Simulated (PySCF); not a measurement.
## Spinor energies of Th⁷²⁺ (thorium, charge +72)

Start: [Ar]. Calculated with PySCF 2.14 in an uncontracted even-tempered set (17 s from 27 bohr⁻², ratio 2.4; 15 p from 35 bohr⁻², ratio 2.4; 4 d from 120 bohr⁻², ratio 2.6; 4 f from 190 bohr⁻², ratio 2.6): generalised Hartree-Fock with the X2C-1e Hamiltonian and a Gaussian nucleus; one run each with spin-orbit coupling (SO) switched off, then screened by Boettger's factors.

```json
{"spinor shell": "1s1/2", "electrons": "2", "ε, spin-free (eV)": "-116476.5", "ε, screened SO (eV)": "-116412.9", "weight of nominal j (screened SO)": "1.000", "rms radius, screened SO (bohr)": "0.0158"}
{"spinor shell": "2s1/2", "electrons": "2", "ε, spin-free (eV)": "-26589.2", "ε, screened SO (eV)": "-26570.3", "weight of nominal j (screened SO)": "1.000", "rms radius, screened SO (bohr)": "0.0633"}
{"spinor shell": "2p1/2", "electrons": "2", "ε, spin-free (eV)": "-23284.0", "ε, screened SO (eV)": "-25848.3", "weight of nominal j (screened SO)": "1.000", "rms radius, screened SO (bohr)": "0.0531"}
{"spinor shell": "2p3/2", "electrons": "4", "ε, spin-free (eV)": "-23284.0", "ε, screened SO (eV)": "-22357.4", "weight of nominal j (screened SO)": "1.000", "rms radius, screened SO (bohr)": "0.0620"}
{"spinor shell": "3s1/2", "electrons": "2", "ε, spin-free (eV)": "-10447.2", "ε, screened SO (eV)": "-10441.6", "weight of nominal j (screened SO)": "1.000", "rms radius, screened SO (bohr)": "0.154"}
{"spinor shell": "3p1/2", "electrons": "2", "ε, spin-free (eV)": "-9475.0", "ε, screened SO (eV)": "-10146.9", "weight of nominal j (screened SO)": "1.000", "rms radius, screened SO (bohr)": "0.145"}
{"spinor shell": "3p3/2", "electrons": "4", "ε, spin-free (eV)": "-9475.0", "ε, screened SO (eV)": "-9225.1", "weight of nominal j (screened SO)": "1.000", "rms radius, screened SO (bohr)": "0.160"}
```

```
   quantity     spin-free   screened SO
E (hartree)  -20210.03246  -20279.26440
        M_J             0             0
       ⟨J²⟩         0.000         0.000
       ⟨L²⟩         0.000         0.139
       ⟨S²⟩         0.000         0.139
```

Breit and QED terms are absent; they matter most for the inner s and p1/2 levels.

Densities and radii are taken from the X2C orbitals without a picture-change correction, which distorts them close to the nucleus.

Without spin-orbit coupling the j labels of p, d and f shells carry no meaning; the spin-free column gives the mean over the occupied spinors of each nl shell.
